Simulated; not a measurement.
Someone proposes this structure and relaxes it. Cl4HSi2 (intended: SMILES Cl[Si](Cl)[SiH](Cl)Cl), flat 2D drawing taken as the geometry.

```xyz
7

Cl    -2.2360     1.8959     0.0000
Si    -1.1925     0.0885     0.0000
Cl    -2.2360    -1.7188     0.0000
Si     0.8944     0.0885     0.0000
Cl     2.9814     0.0885     0.0000
Cl     0.8944    -1.9984     0.0000
H      0.8944     1.5557     0.0000
```
Charge 0, spin multiplicity 2.

Question: Describe the outcome of relaxing it with B3LYP (VWN5)/def2-TZVP, unrestricted as run.

Answer: After 10 energy evaluations the energy has fallen by 14.6 kcal/mol and the intended bonds are there. The end point (Cs): first-order saddle, 495i cm⁻¹. The lowest imaginary mode moves mainly H7. The symmetry of the start probably held the run here.
Pushed off the saddle, the structure relaxes by a further 48.6 kcal/mol and now the bonds are those of the previous point (now against before: Si–Si 2.38 against 2.32 Å; Cl–Si 2.06/2.07 against 2.05/2.10/2.12 Å; sorted bond angles differing by up to 66°; Cl–Si–Si–H torsions 59/178° against 0/180°; the four-coordinate silicon has gone from square-planar to tetrahedral). The end point (C1): minimum.

Final geometry:
```xyz
7

Cl    -2.0047     1.9378    -0.3859
Si    -1.4517     0.0499     0.2691
Cl    -2.1434    -1.3697    -1.0657
Si     0.9217    -0.0261     0.3838
Cl     1.8065     0.2568    -1.4537
Cl     1.4501    -1.8644     1.1456
H      1.4216     1.0156     1.3007
```

At the end point <S²> = 0.75. Bonds are judged by distance (1.2 times the sum of covalent radii, 1.32 for bridging hydrogen, 1.5 where pieces are held stiffly; atoms across a flat four-ring of two O, N, S or halogen bridges, and doubly bridged s-block atoms, are not joined).
